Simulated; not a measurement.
Consider the formal exchange of groups at the Si–F bond: `C[Si](C)(F)Cl` + `C=C[Si](F)(F)Cl` → `C[Si](C)(Cl)/C=C\[Si](F)(F)Cl` + H–F.

Program: an electronic-structure code. Geometries: PBE0-D4/def2-TZVP. ΔE: electronic, gas phase. CCSD(T)/CBS is the MP2 limit (def2-TZVPP, def2-QZVPP) plus CCSD(T) − MP2 in def2-TZVPP, frozen cores. This one scheme is used for every species. Functionals use def2-TZVPP. HSE06 is defined as in plane-wave codes. Each species was taken in one conformer, which may not be the lowest.

| level | ΔE (kJ/mol) |
| --- | --- |
| HSE06-D4 | 144.6 |
| BHLYP-D4 | 159.0 |
| BHLYP | 181.5 |
| CCSD(T)/def2-SVP | 146.1 |

(1) What does CCSD(T)/CBS give? (An estimate is asked.)

Largest T1 diagnostic among the species: 0.011.

Answers

(1) The program gave: +152.2 kJ/mol. The listed levels differ from it by -7.6, 6.8, 29.3, -6.1 kJ/mol.

At CCSD(T), def2-SVP lies −6.0 kJ/mol from the extrapolated value and def2-TZVPP +0.3 kJ/mol. From BLYP to BHLYP (50 % exact exchange), in def2-TZVPP and without D4, ΔE moves by +3.9 kJ/mol.

CCSD(T)/CBS has its own doubt, a few kJ/mol and more with outer-core shells, so smaller differences from it don't rank the levels.

Wall-clock times of runs on species here (2 to 11 atoms): CCSD(T)/def2-QZVPP single point, 0.75 s on 2 threads; PBE0-D4/def2-TZVP vibrational analysis (3 runs), 1.2 s to 2.5 min each on 2 to 4 threads. The processor was Arm Neoverse V2 (where recorded). Some hosts were shared, so the times are rough. The program was a development build.
